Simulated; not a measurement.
Worked example: GaHF2 + C3H4F → GaHF + C3H4F2

Species: GaHF2 `[F][GaH][F]`, singlet; C3H4F `[H]/[C]=C/CF`, doublet; GaHF `[F][GaH]`, doublet; C3H4F2 `F/C=C\CF`, singlet. A radical takes F: the energy is the difference in strength between the Ga–F bond broken and the C–F bond made.

Shapes, held fixed at every level: PBE0-D4/def2-TZVP. Flexible molecules stand in one conformer, not always the lowest. Programs: an electronic-structure code. Electronic energies: no zero-point or thermal term.

At B2PLYP/def2-TZVPP; 1 Eh = 2625.50 kJ/mol:

| species | energy (Eh) |
| --- | --- |
| GaHF2 | -2124.846775 |
| C3H4F | -216.377680 |
| GaHF | -2024.921615 |
| C3H4F2 | -316.295836 |

**Question.** Work out ΔE of the reaction at this level.

**Answer.** 
1. Products less reactants: (-2024.921615) + (-316.295836) − [(-2124.846775) + (-216.377680)] = 0.007004 Eh = +18.4 kJ/mol.

Other levels give -23.9 (SPW92/def2-TZVPP) to +53.7 kJ/mol (HF/def2-TZVPP). No measured value is set beside it here. Spin contamination: C3H4F (⟨S²⟩ up to 0.93). Open shells run unrestricted. Relativity is left out for Ga. Outer-core shells of Ga are correlated, in sets that cover them unevenly.

Timing: 31 timed runs behind this (inputs of 3 to 9 atoms) took 0.35 s to 3.1 min of wall time each (median 4.1 s), on 2 to 4 threads of AMD EPYC 7R13 or Arm Neoverse V2 (where recorded), plus one NVIDIA H100 GPU for one of the runs. Some hosts and some GPUs were shared, and the program was a development build.
